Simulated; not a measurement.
Z-matrix (Å, degrees):
```
B
Br 1 2.155
C 1 1.547 2 74.4
H 1 1.190 2 108.2 3 -112.1
H 1 1.190 2 108.2 3 112.1
F 3 1.293 1 125.2 2 -94.9
F 3 1.293 1 125.2 2 94.9
```

Total charge 0; spin multiplicity 1. The bonds changed during the relaxation, so this is another structure than the one it started from.

(1) List the r2SCAN/def2-TZVPP orbital energies in eV. (Estimate.)

Answers

(1) Computed: Occupied: -13122.44, -1695.64, -1526.41, -1526.35, -1526.33, -668.85, -668.85, -279.64, -235.28, -180.58, -175.54, -175.32, -175.25, -69.37, -69.33, -69.27, -69.11, -69.10, -35.86, -33.99, -21.11, -18.81, -16.18, -16.04, -14.78, -12.74, -12.52, -11.88, -10.48, -9.35, -8.87, -7.82, -7.42. Lowest empty: -3.15, -0.32, 1.54, 1.86, 2.42, 3.19, 3.45, 3.62.
